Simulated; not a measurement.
Reactions of CH$_{5}$FOSn, SMILES `[CH3][SnH]([OH])[F]`.

Isolated molecules relaxed with PBE0-D4/def2-TZVP; ΔE leaves out vibrations. CCSD(T)/CBS adds triple-zeta CCSD(T) − MP2 to the extrapolated MP2 energy (def2 sets, frozen cores). This one scheme is used for every species. Open shells (•) are unrestricted, without spin–orbit coupling. def2 core potentials past Kr. For Br, Sn, Zr outer-core shells are correlated without core-valence functions, which leaves a few kJ/mol of doubt a bond. Scalar relativity is left out up to krypton. Each species was taken in one conformer, which may not be the lowest.

**Question.** Order these by ΔE at CCSD(T)/CBS, lowest first. (An estimate is asked.)
A. `[CH3][SnH]([OH])[F]` + `NC1C[SiH2][SiH2]1` → `[CH3][SnH]([NH2])[OH]` + `FC1C[SiH2][SiH2]1`
B. `[CH3][SnH]([OH])[F]` → `[CH3]`• + `[OH][SnH][F]`•
C. `[CH3][SnH]([OH])[F]` + BH₃ → `[BH2][SnH]([OH])[F]` + CH₄
D. `[CH3][SnH]([OH])[F]` + H–F → `[OH][SnH]([F])[F]` + CH₄
E. `[CH3][SnH]([OH])[F]` + `CC(C)(C)[NH][Zr]([F])([F])[F]` → `[CH3][SnH]([F])[NH]C(C)(C)C` + `[OH][Zr]([F])([F])[F]`
F. `[CH3][SnH]([OH])[F]` + NH₃ → `[CH3][SnH]([NH2])[F]` + H₂O
G. `[CH3][SnH]([OH])[F]` + `[CH3][Sn][Br]` → `[CH3][SnH]([CH3])[OH]` + `[F][Sn][Br]`
H. `[CH3][SnH]([OH])[F]` + `CNC` → `C[N](C)[SnH]([OH])[F]` + CH₄

**Answer.** D (-64.8 kJ/mol), G (-46.8 kJ/mol), E (-31.3 kJ/mol), H (-15.3 kJ/mol), C (-6.7 kJ/mol), F (+26.5 kJ/mol), A (+85.6 kJ/mol), B (+318.5 kJ/mol).

Largest T1 diagnostic: 0.018, for `[OH][SnH][F]`•.

Wall times of runs on species here (2 to 22 atoms): PBE0-D4/def2-TZVP relaxation (22 runs), 0.76 s to 2.6 min each on 2 to 6 threads, plus one NVIDIA H100 GPU for 3 of the runs; PBE0-D4/def2-TZVP vibrational analysis (17 runs), 0.8 s to 3.1 min each on 2 to 4 threads. They ran on various AMD EPYC and Arm Neoverse processors (where recorded). Some hosts and some GPUs were shared with other jobs. The program was a development build.
